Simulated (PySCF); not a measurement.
Method: B3LYP-D3(BJ)/def2-TZVP // TPSS-D3(BJ)/def2-SVP (PySCF 2.14.0). Isolated molecules, 0 K electronic values unless said otherwise. One relaxed conformer stands for a flexible species; it need not be the lowest. B3LYP has the VWN-RPA correlation part, as in Gaussian. 

Reference species: [Zn(Br)2] (neutral, multiplicity 1).

```json
{
  "LUMO": "-2.17 eV",
  "coordination_number": "2",
  "charge on the central atom (Mulliken)": "0.51 e",
  "charge on the central atom (meta-Löwdin)": "1.17 e"
}
```

Changed species: [Zn(N(CH3)2)2] (0 of 2 N(CH3)2 replaced by Br; the reference has 2 of 2 N(CH3)2 replaced by Br).

### Question
What does the change do to the LUMO, coordination number, charge on the central atom (Mulliken) and charge on the central atom (meta-Löwdin)?

### Answer
the LUMO rises by 1.64 eV, to -0.53 eV; the coordination number hardly moves; the charge on the central atom (Mulliken) drops by 0.33 e, to 0.18 e; the charge on the central atom (meta-Löwdin) falls by 0.05 e, to 1.12 e.
